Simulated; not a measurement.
A set of 12 reactions (ligand exchange), with CCSD(T)/CBS values in kJ/mol:

```
                                                                      reaction     ΔE
                   `NC[SiH2][NH][AlH2]` + `CBN` → `CB[NH][AlH2]` + `NC[SiH2]N`   28.0
                             `O=[C](O)[GeH3]` + `NCS` → `NC[S][GeH3]` + `O=CO`  -75.9
                                       `N[SiH](N)O` + H₂S → `N[SiH](O)S` + NH₃    4.2
      `N=C(O)[SiH2][SiH3]` + `[NH2][AlH2]` → `[AlH2][NH][SiH2][SiH3]` + `N=CO`  -57.1
                                    `[SH][GeH3]` + `CCO` → `CC[O][GeH3]` + H₂S   18.7
`[CH3][SbH][SiH3]` + `O[Si](O)(Cl)Cl` → `O[Si](Cl)(Cl)O[SiH3]` + `[CH3][SbH2]`  -70.0
                      `N[SiH2]S[SiH](N)Cl` + HCl → `N[SiH](Cl)Cl` + `N[SiH2]S`  -21.7
                          `BO[SiH2]SC` + `[SiH3]S` → `BO[SiH2]S[SiH3]` + CH₃SH   -7.3
     `C=C[SiH2][SiH](O)O` + `O[SiH](F)S` → `O[SiH](O)S[SiH](O)F` + `C=C[SiH3]`  -94.8
                                `[SiH3]O[Si]Br` + HCl → `Cl[Si]Br` + `O[SiH3]`   32.2
                      `[NH2][Zn][SH]` + `O[SiH3]` → `[NH2][Zn][O][SiH3]` + H₂S   33.1
      `[NH2][AlH][SiH2]O` + `C[SiH](N)O` → `C[SiH](O)N[SiH2]O` + `[NH2][AlH2]`  -92.0
```

Isolated molecules relaxed with PBE0-D4/def2-TZVP; ΔE leaves out vibrations. CBS: MP2 limit from def2 TZ/QZ plus the TZ coupled-cluster correction, frozen cores. This one scheme is used for every species. DFT in def2-TZVPP. B3LYP here is the variant with VWN-RPA as its local correlation; programs differ in this. Elements past krypton have def2 core potentials. For Br, Ge, Sb outer-core shells are correlated without core-valence functions, which leaves a few kJ/mol of doubt a bond. Scalar relativity is left out up to krypton. One conformer a species, not always the lowest. Close contacts that the SMILES don't draw, and that count in the energies: H···Al 1.95 Å in `CB[NH][AlH2]`.

Give the mean, mean absolute and largest difference (level minus CCSD(T)/CBS, kJ/mol) for: PBE-D4, r2SCAN-D4, PBE0-D4, B3LYP-D4, ωB97X-V, PBE, PBE0, B3LYP, MP2/def2-TZVPP, HF/def2-QZVPP, MP2/def2-QZVPP, SCS-MP2/def2-QZVPP, MP2/CBS(def2), CCSD/CBS(def2). (Estimate.)

The calculation gave: 
```
             level  mean  mean absolute  largest
            PBE-D4   4.8            9.0     20.0
         r2SCAN-D4   0.0            2.6     -5.6
           PBE0-D4   2.7            6.5     12.7
          B3LYP-D4   0.6            1.5      5.6
           ωB97X-V   0.0            1.2     -3.7
               PBE   5.2           10.6     25.1
              PBE0   3.0            7.5     17.1
             B3LYP   1.2            5.7    -16.7
    MP2/def2-TZVPP  -2.5            3.7    -10.7
     HF/def2-QZVPP  -5.0           10.6    -32.2
    MP2/def2-QZVPP  -2.5            3.0     -9.8
SCS-MP2/def2-QZVPP  -3.0            4.2     -9.3
     MP2/CBS(def2)  -2.2            3.3    -10.1
    CCSD/CBS(def2)  -0.4            1.6     -4.8
```

The largest T1 diagnostic in the set is 0.016, for `O=CO` (customary mark 0.02).

CCSD(T)/CBS is a level of theory with its own doubt, and the functionals carry their triple-zeta basis error, so these figures describe this set and don't rank the functionals.

Wall times of runs on species here (2 to 15 atoms): PBE-D4/def2-TZVPP single point (43 runs), 0.2 to 6.5 s each on 2 to 4 threads, plus one NVIDIA H100 GPU for 5 of the runs; B3LYP-D4/def2-TZVPP single point (43 runs), 0.25 to 9.5 s each on 2 to 4 threads, plus one NVIDIA H100 GPU for 5 of the runs; wB97X-V/def2-TZVPP single point (43 runs), 0.45 to 14 s each on 2 to 4 threads, plus one NVIDIA H100 GPU for 5 of the runs; MP2/def2-QZVPP single point (33 runs), 4.3 to 47 s each on 2 to 4 threads, plus one NVIDIA H100 GPU for 5 of the runs; PBE0-D4/def2-TZVP relaxation (43 runs), 0.6 s to 3.1 min each on 2 to 4 threads, plus one NVIDIA H100 GPU for 5 of the runs; PBE0-D4/def2-TZVP vibrational analysis (32 runs), 1.5 s to 2.9 min each on 2 to 4 threads. They ran on various AMD EPYC, Arm Neoverse and Intel Xeon processors (where recorded). Some hosts and some GPUs were shared, and the program was a development build.
